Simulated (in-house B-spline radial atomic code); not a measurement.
Binding energies in Ra5+

NIST's tabulated ground configuration is [Xe] 4f14 5d10 6s2 6p3; each binding energy is the energy of the ion with one electron taken from that subshell, relaxed, less that of the parent. Method: Dirac-Hartree-Fock, average of configuration, Fermi nucleus of rms radius 5.7211 fm. Calculated with an all-electron radial atomic-structure program (B-spline basis). Energies include first-order Breit, QED and recoil terms.

```csv
subshell,X-ray name,binding energy (eV),-ε (eV),relaxation (eV)
1s,K,103972,104699.8,98.3
2s,L1,19300.7,19443.6,58.0
3s,M1,4891.2,4940.6,31.6
3d3/2,M4,3312.3,3352.4,33.7
3d5/2,M5,3169.6,3206.6,32.7
4s,N1,1276.9,1294.1,13.0
4d3/2,N4,702.9,715.5,11.7
4d5/2,N5,669.6,681.2,11.2
4f5/2,N6,348.5,360.0,11.8
4f7/2,N7,340.6,351.6,11.5
5s,O1,318,322.5,3.7
5d3/2,O4,132.4,134.7,2.4
5d5/2,O5,126.7,128.9,2.2
6s,P1,87.85,88.50,0.48
6p,-,66.54,66.93,0.32
```

Relaxation = -ε minus the binding energy without Breit, QED and recoil terms.

Emission lines follow as differences of binding energies, with λ = 12398.42 eV·Å / E:

| line | holes | energy (eV) | wavelength (Å) |
| --- | --- | --- | --- |
| M5-N7 | 3d5/2 → 4f7/2 | 2829.0 | 4.3826 |
| M4-N6 | 3d3/2 → 4f5/2 | 2963.8 | 4.1833 |

(1) What does it cost to remove both a 3d5/2 and a 4f5/2 electron?

(2) What does it cost to remove both a 4d3/2 and a 4f5/2 electron?

(3) What does it cost to remove both a 3s and a 6p electron?

## Answers

(1) 3566 eV, which is 47.89 eV more than the two single binding energies together.

(2) 1088.8 eV, which is 37.41 eV more than the two single binding energies together.

(3) 4972.8 eV, which is 15.03 eV more than the two single binding energies together.

Timing: 37 timed runs behind this needed 1.5 to 2.1 s of wall time each (median 1.6 s), on one thread (processor not recorded).
